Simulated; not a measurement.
Problem. These are the eigenvalues of the occupied orbitals of an atom or ion with whole-number occupations (hartree). Calculated with a radial shooting solver on a logarithmic mesh with Libxc functionals: scalar-relativistic Kohn-Sham, r2SCAN, spin-polarised, spherical densities, finite nucleus; meta-GGA in the generalised Kohn-Sham scheme; Fermi nuclear charge, rms radius of each element as measured or else 0.836 A^(1/3) + 0.57 fm.

1s up: -4169.401
1s down: -4169.231
2s up: -874.9489
2s down: -874.9078
2p up: -752.9050
2p down: -752.8007
3s up: -306.5251
3s down: -306.4355
3p up: -271.9321
3p down: -271.8184
3d up: -242.0780
3d down: -241.9565
4s up: -149.8633
4s down: -149.0927
4p up: -136.8112

Which element is it, and in what charge state? The configuration may be excited. Open shells, if any, are filled with parallel spins first.

Solution. Z = 90, thorium, charge +58: Th58+ in [Ar] 3d10 4s2 4p2. The list shows which subshells hold electrons but not how many an open one holds; the 1s level, -4169.4 hartree, gives Z - s = 91.3 by -(Z - s)^2/2, which with screening and relativity narrows Z to a few neighbours, and the depths of the outer levels then fix element, charge and occupations together.

Time and hardware: the run behind this took 0.1 s (wall time) on one thread (processor not recorded).
